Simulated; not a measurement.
All-electron atom: the tungsten ion W2+ in [Xe] 4f14 5d2 6s2 (not the ground configuration).

Method: scalar-relativistic Kohn-Sham, BP86, spin-unpolarised, spherical densities, finite nucleus; Fermi nuclear charge, rms radius 5.3658 fm; computed with a radial shooting solver on a logarithmic mesh with Libxc functionals.

Energy parts (eV):
total: -439217.96
kinetic: 483785.62
electron-nucleus: -1084169.73
Hartree: 169980.26
exchange-correlation: -8814.11

Orbitals (lengths in bohr, moments of r in powers of bohr; <r^-3> diverges for s and p1/2; r(90%) holds 90 % of the orbital's charge):
orbital  occ.  eigenvalue (eV)  r(90%)  <r^-3>   <1/r>
1s          2        -69501.58  0.0334       -   87.05
2s          2        -12015.25   0.120       -   20.36
2p          6        -10513.58   0.113   19760   18.45
3s          2        -2784.754   0.295       -   7.539
3p          6        -2339.808   0.301    4405   6.961
3d         10        -1827.153   0.283   566.0   6.577
4s          2        -592.4252   0.645       -   3.204
4p          6        -446.4282   0.695    1023   2.911
4d         10        -261.1559   0.767   112.5   2.589
4f         14         -55.9068    1.00   19.12   2.087
5s          2        -101.4989    1.52       -   1.259
5p          6         -65.2052    1.79   151.6   1.066
5d          2         -24.2878    2.71   8.773  0.7292
6s          2         -21.9185    3.81       -  0.4771

The highest occupied level is 6s at -21.918 eV. The electron density at the nucleus is 1.517e+06 e/bohr^3 (large components only).

Time and hardware: the run behind this took 0.09 s on one thread (processor not recorded).
